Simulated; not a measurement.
The gradient vanishes at this geometry of C2H7Si2 (charge -1).

```xyz
11

C      0.9741    -0.6888    -0.7260
C     -0.2702    -0.5949    -1.2398
Si    -1.6763     0.3007    -0.3885
Si     1.7025    -0.0539     0.8271
H     -0.5092    -1.0623    -2.2198
H     -3.0039     0.2846    -1.1409
H     -1.3954     1.7629    -0.1488
H     -2.0055    -0.2610     0.9718
H      2.2762    -1.2241     1.5954
H      2.8921     0.8117     0.4744
H      1.0395     0.7694     1.9582
```
Charge -1, spin multiplicity 1.

Task: Minimum or saddle, according to PBE-D3(BJ)/def2-TZVPD, restricted as run?

Result: Minimum. Modes (cm⁻¹): 78, 104, 131, 235, 272, 510, 578, 582, 648, 648, 741, 752 (the lowest ones). The finite-difference Hessian keeps the D3 coordination weights fixed. Another start of this set ends 42.9 kcal/mol lower at this level (bonds 4 C–H, 4 C–Si, 3 H–Si; Cs).
